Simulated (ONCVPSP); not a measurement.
sulfur (S): ONCV pseudisation with PBE, non-relativistic reference atom.

ONCVPSP 4.0.1 input, shortened (lines: element, Z, core and valence counts, functional; n l f; lmax; l rc ep ncon nbas qcut; lloc lpopt rc5 dvloc0; l nproj debl; icmod fcfact rcfact), PBE, non-relativistic:

```
  S 16.00    3    2        4      upf
    1    0    2.00
    2    0    2.00
    2    1    6.00
    3    0    2.00
    3    1    3.75
    1
    0    1.05    0.00    4    7    5.10
    1    1.45    0.00    5   10    4.60
    4    5    0.85    1.00
    0    2    1.00
    1    3    1.50
    0    0.00    0.00
```

Task: Does the generator finish with these settings?

Result: No. ONCVPSP 4.0.1 stopped with "optimize: ERROR ps0norm > uunorm, code will stop": the continuity conditions at rc already need more norm inside rc than the all-electron wave has, so norm conservation cannot be met. It happened in the s channel.

The ONCVPSP run behind this lasted 0.21 s of wall time on one thread (processor not recorded).
